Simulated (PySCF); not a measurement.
EPR parameters of C6H6N

Species: C6H6N (doublet state).
Geometry (GFN2-xTB, Å), atoms numbered from 1 in this order:
```
atom  x, y, z in Å
C1     2.170   -0.892   -1.172
N2     1.416    0.066   -0.856
C3     0.294    0.175   -0.169
C4    -0.869   -0.666   -0.257
C5    -1.824   -0.126    0.545
C6    -1.297    1.077    1.151
C7    -0.028    1.268    0.708
H8     2.124   -1.879   -0.713
H9     2.938   -0.718   -1.911
H10   -0.931   -1.550   -0.864
H11   -2.809   -0.518    0.722
H12   -1.841    1.704    1.834
H13    0.651    2.059    0.963
```

The hyperfine couplings belong to this conformer and change with its torsions.

The species is `C=N[C]1C=CC=C1` [radical].

Level of theory: PySCF, UKS B3LYP, pcH-1 on C H N, non-relativistic, mean-field spin-orbit, GIAO. One conformer (not necessarily the lowest) at the GFN2-xTB geometry, without solvent, vibrations or thermal averaging. Couplings are sensitive to structure, and on GFN2-xTB geometries they can be far from those on DFT ones. The frame is twisted about the N2–C3 bond at this geometry (dihedral C1–N2–C3–C4 = -45°); couplings at other torsion angles weren't computed. No stability test was run, so a lower SCF solution isn't excluded.

```json
{"g1, g2, g3": "2.00166, 2.00231, 2.00302", "g_iso": "2.00233", "Form of g": "rhombic: the two nearest values differ by 48 % of g3 − g1", "⟨S²⟩": "0.7613 (exact 0.7500)", "HOMO–LUMO gap, α and β orbitals": "4.04, 2.60 eV", "Total energy": "-286.92527 Eh"}
```

Hyperfine couplings atom by atom, in MHz; T1 to T3 are the principal values of the dipolar part:

```csv
atom,isotope,a_iso,T1,T2,T3,Mulliken spin population
C1,13C,44.0,-17.2,-14.0,31.1,0.18
N2,14N,22.7,-14.5,-5.7,20.1,0.08
C3,13C,33.6,-34.4,-33.1,67.5,0.40
C4,13C,-18.1,-9.7,2.8,6.9,-0.07
C5,13C,14.5,-21.5,-20.3,41.8,0.26
C6,13C,7.0,-16.3,-15.1,31.4,0.19
C7,13C,-10.5,-4.7,-0.7,5.4,-0.03
H8,1H,15.8,-6.0,-2.1,8.1,0.02
H9,1H,-1.5,-7.7,-3.9,11.6,-0.01
H10,1H,1.9,-3.6,-0.2,3.8,0.00
H11,1H,-17.3,-11.2,-1.6,12.8,-0.01
H12,1H,-14.1,-8.9,-1.8,10.7,-0.01
H13,1H,-1.4,-3.4,-1.9,5.3,0.00
```

The largest Mulliken spin populations are on C3 (+0.40), C5 (+0.26), C6 (+0.19) and C1 (+0.18). Four atoms exceed +0.15.

C3, the radical centre as drawn in `C=N[C]1C=CC=C1`, holds a spin population of +0.40 out of 1.

Under fast tumbling the dipolar parts average out, and these isotropic splittings remain (the largest six): 1 × 14N (N2, I = 1, 3 lines) with 0.81 mT, 1 × 1H (H11, I = 1/2, 2 lines) with 0.62 mT, 1 × 1H (H8, I = 1/2, 2 lines) with 0.56 mT, 1 × 1H (H12, I = 1/2, 2 lines) with 0.50 mT, 1 × 1H (H10, I = 1/2, 2 lines) with 0.07 mT and 1 × 1H (H9, I = 1/2, 2 lines) with 0.06 mT.

C4 and C7, with what hangs on them, aren't averaged: C3 is flat or nearly so (angle sum 360°), and its turn about the short C3–N2 bond (1.32 Å) is taken as slow.

The 13C coupling of C1 (44.0 MHz) shows only in satellite lines or after enrichment, since that isotope makes up about 1.07 % of natural carbon.

Examples of negative spin density at the nucleus (bohr⁻³): C4 (-0.0161), C7 (-0.0093) and H11 (-0.0039).

The run took 48 s wall (grids of density and orbitals included) on an Arm Neoverse V2 with one thread (shared host), and the process peaked at 0.92 GiB of memory.
